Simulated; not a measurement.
Values are calculated unless marked as measured or tabulated.
The protactinium ion Pa+, 90 electrons, occupied as [Rn] 5f2 7s2 (the NIST ground configuration). Code: a radial shooting solver on a logarithmic mesh with Libxc functionals. Model: scalar-relativistic Kohn-Sham, PBE, spin-polarised, spherical densities, finite nucleus; open shells are filled with parallel spins first (spin-orbit coupling, left out, can overturn this in heavy ions); Fermi nuclear charge, rms radius 5.6995 fm; hard spherical wall at 6 bohr.

Radial electron density D(r) = 4 pi r^2 rho(r):

```
   r/bohr * D(r) (the largest magnitude, 177, reaches the edge; | marks zero)
   0.0024 |                  *
 0.003227 |                        *
 0.004338 |                              *
 0.005833 |                                    *
 0.007842 |                                       *
  0.01054 |                                       *
  0.01418 |                                    *
  0.01906 |                                   *
  0.02562 |                                         *
  0.03418 |                                                   *
  0.04595 |                                                      *
  0.06178 |                                              *
  0.08306 |                                           *
   0.1117 |                                                   *
   0.1501 |                                             *
   0.2018 |                               *
   0.2714 |                                    *
   0.3649 |                               *
   0.4866 |                *
   0.6543 |           *
   0.8796 |        *
    1.183 |    *
     1.59 |  *
    2.138 |*
    2.874 |*
    3.864 *
    5.195 *
```

D(r) has 4 maxima, at r = 0.00877, 0.0431, 0.120, 0.296 bohr, and minima at 0.0176, 0.0761, 0.212 bohr, inside which lie 1.84, 10.87, 30.04 electrons.

Timing: the run behind this needed 0.32 s on one thread (processor not recorded).
